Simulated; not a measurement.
Two isomers of CH6ClNSi2: A = `C=N[SiH]([SiH3])Cl`, B = `N=C(Cl)[SiH2][SiH3]`.

Computed with an electronic-structure code on PBE0-D4/def2-TZVP structures; ΔE is electronic, products minus reactants. CBS: MP2 limit from def2 TZ/QZ plus the TZ coupled-cluster correction, frozen cores. Functionals use def2-TZVPP. B3LYP here is the variant with VWN-RPA as its local correlation; programs differ in this. Each species was taken in one conformer, which may not be the lowest.

Problem. Which isomer does CCSD(T)/CBS put lower? Give the gap. (Best estimate.)

Solution. The calculation gave: A, by 43.4 kcal/mol.

Problem. Give E(B) − E(A) in kcal/mol with HF/def2-TZVPP, B3LYP-D4, MP2/def2-TZVPP, B3LYP, B2PLYP, CCSD/def2-TZVPP, CCSD(T)/def2-TZVPP. (An estimate is asked.)

Solution. The program gave: HF/def2-TZVPP 49.1, B3LYP-D4 42.6, MP2/def2-TZVPP 43.9, B3LYP 42.6, B2PLYP 43.3, CCSD/def2-TZVPP 43.8, CCSD(T)/def2-TZVPP 42.5. None reverses the order clearly.

Largest T1 diagnostic: 0.014.

In def2-TZVPP, CCSD(T) changes the Hartree–Fock value by −6.6 kcal/mol (the triples alone add −1.3 kcal/mol) and MP2 changes it by −5.1 kcal/mol. From PBE to PBE0 (25 % exact exchange), in def2-TZVPP and without D4, E(B) − E(A) moves by +2.8 kcal/mol.

Wall-clock times of runs on species here (11 atoms): PBE0-D4/def2-TZVPP single point (2 runs), 3.9 to 4.2 s each; PBE0-D4/def2-TZVP vibrational analysis, 2.9 min. They ran on 4 threads of Arm Neoverse V1. The hosts were shared, so the times are rough. The program was a development build.
